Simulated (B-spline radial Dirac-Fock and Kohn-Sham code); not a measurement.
**Compton profile of Cf⁴⁴⁺**

System: californium as Cf⁴⁴⁺ in the configuration 1s2 2s2 2p6 3s2 3p6 3d10 4s2 4p6 4d10 4f8.

Input of the calculation (task.json; shells as n, l, electrons):

```json
{"items": [{
  "Z": 98,
  "q": 44,
  "cfg": [[1, 0, 2], [2, 0, 2], [2, 1, 6], [3, 0, 2], [3, 1, 6], [3, 2, 10], [4, 0, 2], [4, 1, 6], [4, 2, 10], [4, 3, 8]],
  "A": 251,
  "rrms": 5.8435,
  "do": ["scatter"],
  "s": [0.0, 0.05, 0.1, 0.15, 0.2, 0.25, 0.3, 0.35, 0.4, 0.45, 0.5, 0.6, 0.7, 0.8, 0.9, 1.0, 1.1, 1.2, 1.4, 1.6, 1.8, 2.0, 2.5, 3.0, 3.5, 4.0, 5.0, 6.0],
  "pz": [0, 0.1, 0.14, 0.2, 0.28, 0.4, 0.57, 0.8, 1.1, 1.6, 2.3, 3.2, 4.5, 6.4, 9.0, 13.0, 18.0, 26.0, 36.0, 51.0, 72.0],
  "hv_scatter": [2000, 10000, 20000, 30000, 50000, 100000, 200000, 1000000]
}]}
```

Command: `python xray_run.py task.json out`

Model: the impulse approximation on Dirac-Fock orbitals of the configuration average with a finite nucleus. Program: a B-spline atomic structure program. pz is in atomic units of momentum; subshell profiles are per electron, for a selection of subshells; open shells are spread over both j values by their weights.

| pz | J total | J 3p1/2 | J 3d3/2 | J 4f7/2 |
| --- | --- | --- | --- | --- |
| 0 | 2.070 | 0.0306 | 0.0222 | 0.0382 |
| 0.8 | 2.063 | 0.0306 | 0.0222 | 0.0382 |
| 1.1 | 2.056 | 0.0306 | 0.0222 | 0.0382 |
| 1.6 | 2.039 | 0.0306 | 0.0222 | 0.0382 |
| 2.3 | 2.004 | 0.0306 | 0.0222 | 0.0382 |
| 3.2 | 1.938 | 0.0305 | 0.0222 | 0.0381 |
| 4.5 | 1.801 | 0.0302 | 0.0222 | 0.0380 |
| 6.4 | 1.527 | 0.0290 | 0.0221 | 0.0365 |
| 9 | 1.119 | 0.0256 | 0.0216 | 0.0305 |
| 13 | 0.6741 | 0.0177 | 0.0193 | 0.0166 |
| 18 | 0.3951 | 0.00829 | 0.0142 | 0.00560 |
| 26 | 0.1910 | 0.00189 | 0.00643 | 0.000832 |
| 36 | 0.08891 | 0.00111 | 0.00192 | 8.75e-05 |
| 51 | 0.03541 | 0.000879 | 0.000314 | 4.84e-06 |
| 72 | 0.01377 | 0.000364 | 3.46e-05 | < 1e-6 |

J(0) = 2.070. The 4d5/2 subshell gives the largest part, 15 %.

Mean momentum ⟨p⟩ by subshell (a.u.): 1s1/2 127, 2s1/2 44.9, 2p1/2 57.8, 2p3/2 44.6, 3s1/2 22.1, 3p1/2 26.2, 3p3/2 22.3, 3d3/2 26.7, 3d5/2 25.6, 4s1/2 12.4, 4p1/2 14.0, 4p3/2 12.5, 4d3/2 14.1, 4d5/2 13.7, 4f5/2 15.3, 4f7/2 15.1.
